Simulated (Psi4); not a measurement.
C2H6Al2F4, singlet, geometry from GFN2-xTB (such geometries of metal compounds can be far from the true shape); Psi4 1.11 with B3LYP/STO-3G.

Psi4 was given this input:
```
memory 2 GB

molecule {
0 1
  Al    1.25537555   -0.04520550    0.01841484
  Al   -1.25542875    0.04521618    0.01430249
  C    -0.08384632    1.75854606   -0.19075182
  H     0.88234424    2.03687963    0.27891306
  H    -0.80184652    2.46316570    0.25456678
  H    -0.00085581    2.03168938   -1.24984540
  F     1.95803689    0.04930675    1.50313152
  F     2.19298523    0.17648401   -1.31401683
  C     0.08446437   -1.75867018   -0.18932952
  H    -0.88324881   -2.03669797    0.27737232
  H     0.80101176   -2.46299805    0.25878191
  H     0.00491839   -2.03250526   -1.24850878
  F    -1.96291507   -0.04832707    1.49678753
  F    -2.18870037   -0.17734453   -1.32102635
}

set basis sto-3g
set scf_type direct

energy('b3lyp')
print_variables()
```

Output, abridged:

```
   => Loading Basis Set <=

    Name: STO-3G
    Role: ORBITAL
    Keyword: BASIS

         ---------------------------------------------------------
                                   SCF
               by Justin Turney, Rob Parrish, Andy Simmonett
                          and Daniel G. A. Smith
                              RKS Reference
         ---------------------------------------------------------

  ==> Geometry <==

    Molecular point group: c1
    Full point group: C1

    Geometry (in Angstrom), charge = 0, multiplicity = 1:

       Center              X                  Y                   Z               Mass
    ------------   -----------------  -----------------  -----------------  -----------------
         AL           1.255393984086    -0.045209202113     0.007077930335    26.981538530000
         AL          -1.255410315914     0.045212477887     0.002965580335    26.981538530000
         C           -0.083827885914     1.758542357887    -0.202088729665    12.000000000000
         H            0.882362674086     2.036875927887     0.267576150335     1.007825032230
         H           -0.801828085914     2.463161997887     0.243229870335     1.007825032230
         H           -0.000837375914     2.031685677887    -1.261182309665     1.007825032230
         F            1.958055324086     0.049303047887     1.491794610335    18.998403162730
         F            2.193003664086     0.176480307887    -1.325353739665    18.998403162730
         C            0.084482804086    -1.758673882113    -0.200666429665    12.000000000000
         H           -0.883230375914    -2.036701672113     0.266035410335     1.007825032230
         H            0.801030194086    -2.463001752113     0.247445000335     1.007825032230
         H            0.004936824086    -2.032508962113    -1.259845689665     1.007825032230
         F           -1.962896635914    -0.048330772113     1.485450620335    18.998403162730
         F           -2.188681935914    -0.177348232113    -1.332363259665    18.998403162730

  Running in c1 symmetry.

  Rotational constants: A =      0.06487  B =      0.03235  C =      0.02944 [cm^-1]
  Rotational constants: A =   1944.85235  B =    969.96272  C =    882.51798 [MHz]
  Nuclear repulsion =  568.377525436253563

  Charge       = 0
  Multiplicity = 1
  Electrons    = 80
  Nalpha       = 40
  Nbeta        = 40

  ==> Algorithm <==

  SCF Algorithm Type is DIRECT.
  DIIS enabled.
  MOM disabled.
  Fractional occupation disabled.
  Guess Type is SAD.
  Energy threshold   = 1.00e-06
  Density threshold  = 1.00e-06
  Integral threshold = 1.00e-12

  ==> Primary Basis <==

  Basis Set: STO-3G
    Blend: STO-3G
    Number of shells: 34
    Number of basis functions: 54
    Number of Cartesian functions: 54
    Spherical Harmonics?: true
    Max angular momentum: 1

  ==> DFT Potential <==

   => LibXC <=

    Version 7.1.2
    S. Lehtola, C. Steigemann, M. J. T. Oliveira, and M. A. L. Marques,  SoftwareX 7, 1–5 (2018) (10.1016/j.softx.2017.11.002)

   => Composite Functional: B3LYP <=

    B3LYP Hyb-GGA Exchange-Correlation Functional

    P. J. Stephens, F. J. Devlin, C. F. Chabalowski, and M. J. Frisch,  J. Phys. Chem. 98, 11623 (1994) (10.1021/j100096a001)

    Deriv               =              1
    GGA                 =           TRUE
    Meta                =          FALSE

    Exchange Hybrid     =           TRUE
    MP2 Hybrid          =          FALSE

   => Exchange Functionals <=

    0.0800   Slater exchange
    0.7200         Becke 88

   => Exact (HF) Exchange <=

    0.2000               HF

   => Correlation Functionals <=

    0.1900   Vosko, Wilk & Nusair (VWN5_RPA)
    0.8100   Lee, Yang & Parr

   => LibXC Density Thresholds  <==

    XC_HYB_GGA_XC_B3LYP:  1.00E-15

   => Molecular Quadrature <=

    Radial Scheme          =       TREUTLER
    Pruning Scheme         =           NONE
    Nuclear Scheme         =       TREUTLER

    Blocking Scheme        =         OCTREE
    BS radius alpha        =              1
    Pruning alpha          =              1
    Radial Points          =             75
    Spherical Points       =            302
    Total Points           =         293930
    Total Blocks           =           2224
    Max Points             =            256
    Max Functions          =             48
    Weights Tolerance      =       1.00E-15

   => Loading Basis Set <=

    Name: (STO-3G AUX)
    Role: JKFIT
    Keyword: DF_BASIS_SCF

  Starting with a DF guess...

  ==> Integral Setup <==

  SCF_SUBTYPE=INCORE selected. In-core MEM_DF algorithm will be used.
  Using in-core AOs.

  ==> MemDFJK: Density-Fitted J/K Matrices <==

    J tasked:                   Yes
    K tasked:                   Yes
    wK tasked:                   No
    Algorithm:                 Core
    Schwarz Cutoff:           1E-12
    Mask sparsity (%):       5.4870
    Fitting Condition:        1E-10

   => Auxiliary Basis Set <=

  Basis Set: (STO-3G AUX)
    Blend: DEF2-UNIVERSAL-JKFIT
    Number of shells: 262
    Number of basis functions: 822
    Number of Cartesian functions: 980
    Spherical Harmonics?: true
    Max angular momentum: 4

  Minimum eigenvalue in the overlap matrix is 2.3960107372E-01.
  Reciprocal condition number of the overlap matrix is 9.9202703883E-02.
    Using symmetric orthogonalization.

  ==> Pre-Iterations <==

  SCF Guess: Superposition of Atomic Densities via on-the-fly atomic UHF (no occupation information).

   -------------------------
    Irrep   Nso     Nmo
   -------------------------
     A         54      54
   -------------------------
    Total      54      54
   -------------------------

  ==> Iterations <==

                           Total Energy        Delta E     RMS |[F,P]|

   @DF-RKS iter SAD:  -947.96172876317758   -9.47962e+02   0.00000e+00
   @DF-RKS iter   1:  -951.38407668542311   -3.42235e+00   9.60878e-03 ADIIS/DIIS
   @DF-RKS iter   2:  -951.07442717224262    3.09650e-01   1.73970e-02 ADIIS/DIIS
   @DF-RKS iter   3:  -951.61309183056323   -5.38665e-01   1.65091e-03 ADIIS/DIIS
   @DF-RKS iter   4:  -951.61755230857875   -4.46048e-03   5.53886e-04 ADIIS/DIIS
   @DF-RKS iter   5:  -951.61812262352623   -5.70315e-04   4.42843e-05 DIIS
   @DF-RKS iter   6:  -951.61812720938804   -4.58586e-06   1.13498e-05 DIIS
   @DF-RKS iter   7:  -951.61812749954765   -2.90160e-07   3.28435e-06 DIIS
   @DF-RKS iter   8:  -951.61812752584660   -2.62989e-08   3.34060e-07 DIIS

  DF guess converged.

  ==> DirectJK: Integral-Direct J/K Matrices <==

    J tasked:                  Yes
    K tasked:                  Yes
    wK tasked:                  No
    Integrals threads:           1
    Screening Type:           CSAM
    Screening Cutoff:        1E-12
    Incremental Fock:           No

   @RKS iter   9:  -951.61499930543744   -9.51615e+02   3.17406e-06 DIIS
   @RKS iter  10:  -951.61499931255207   -7.11464e-09   1.11114e-06 DIIS
   @RKS iter  11:  -951.61499931413186   -1.57979e-09   6.25871e-07 DIIS
  Energy and wave function converged.

  ==> Post-Iterations <==

   Electrons on quadrature grid:
      Ntotal   =   80.0001532435 ; deviation = 1.532e-04

    Orbital Energies [Eh]
    ---------------------

    Doubly Occupied:

       1A    -55.446217     2A    -55.446103     3A    -24.235281
       4A    -24.235237     5A    -24.235170     6A    -24.235122
       7A     -9.960304     8A     -9.960210     9A     -3.992940
      10A     -3.991970    11A     -2.482482    12A     -2.481475
      13A     -2.479646    14A     -2.479551    15A     -2.479414
      16A     -2.477985    17A     -0.998093    18A     -0.997349
      19A     -0.985730    20A     -0.985581    21A     -0.676469
      22A     -0.666718    23A     -0.407623    24A     -0.403555
      25A     -0.382156    26A     -0.374095    27A     -0.369539
      28A     -0.275992    29A     -0.248968    30A     -0.246953
      31A     -0.223228    32A     -0.219401    33A     -0.178879
      34A     -0.173203    35A     -0.158414    36A     -0.153538
      37A     -0.149486    38A     -0.149210    39A     -0.149185
      40A     -0.148867

    Virtual:

      41A      0.162050    42A      0.197776    43A      0.267541
      44A      0.321111    45A      0.337189    46A      0.377140
      47A      0.384257    48A      0.444109    49A      0.446033
      50A      0.491902    51A      0.509428    52A      0.516022
      53A      0.532723    54A      0.568360

    Final Occupation by Irrep:
              A
    DOCC [    40 ]
    NA   [    40 ]
    NB   [    40 ]

  @RKS Final Energy:  -951.61499931413186

   => Energetics <=

    Nuclear Repulsion Energy =            568.3775254362535634
    One-Electron Energy =               -2465.5505861044430276
    Two-Electron Energy =                1020.7509523182895919
    DFT Exchange-Correlation Energy =     -75.1928909642320491
    Empirical Dispersion Energy =           0.0000000000000000
    VV10 Nonlocal Energy =                  0.0000000000000000
    Total Energy =                       -951.6149993141318646

Computation Completed

Properties will be evaluated at   0.000000,   0.000000,   0.000000 [a0]

Properties computed using the SCF density matrix

 Multipole Moments:

 ------------------------------------------------------------------------------------
     Multipole            Electronic (a.u.)      Nuclear  (a.u.)        Total (a.u.)
 ------------------------------------------------------------------------------------

 L = 1.  Multiply by 2.5417464519 to convert [e a0] to [Debye]
 Dipole X            :         -0.0027105            0.0027870            0.0000764
 Dipole Y            :          0.0005443           -0.0005597           -0.0000154
 Dipole Z            :          1.6668928           -1.7138924           -0.0469996
 Magnitude           :                                                    0.0469997

 ------------------------------------------------------------------------------------

  Variable Map:
  ----------------------------------------------------------------------------
  "CURRENT ENERGY"              =>    -951.614999314132
  "CURRENT REFERENCE ENERGY"    =>    -951.614999314132
  "DD SOLVATION ENERGY"         =>       0.000000000000
  "DFT FUNCTIONAL TOTAL ENERGY" =>    -951.614999314132
  "DFT TOTAL ENERGY"            =>    -951.614999314132
  "DFT VV10 ENERGY"             =>       0.000000000000
  "DFT XC ENERGY"               =>     -75.192890964232
  "GRID ELECTRONS ALPHA"        =>      40.000076621751
  "GRID ELECTRONS BETA"         =>      40.000076621751
  "GRID ELECTRONS TOTAL"        =>      80.000153243502
  "NUCLEAR REPULSION ENERGY"    =>     568.377525436254
  "ONE-ELECTRON ENERGY"         =>   -2465.550586104443
  "PCM POLARIZATION ENERGY"     =>       0.000000000000
  "PE ENERGY"                   =>       0.000000000000
  "SCF ITERATION ENERGY"        =>    -951.614999314132
  "SCF ITERATIONS"              =>      11.000000000000
  "SCF TOTAL ENERGY"            =>    -951.614999314132
  "TWO-ELECTRON ENERGY"         =>    1020.750952318290
  "XC GRID RADIAL POINTS"       =>      75.000000000000
  "XC GRID SPHERICAL POINTS"    =>     302.000000000000
  "XC GRID TOTAL POINTS"        =>  293930.000000000000

  Array Variable Map:
  ----------------------------------------------------------------------------
  "CURRENT DIPOLE"              =>       0.000076430183 ... -0.046999640916 1 by 3
  "SCF DIPOLE"                  =>       0.000076430183 ... -0.046999640916 1 by 3
  "SCF TOTAL ENERGIES"          =>    -951.614999305437 ... -951.614999314132 1 by 3
```
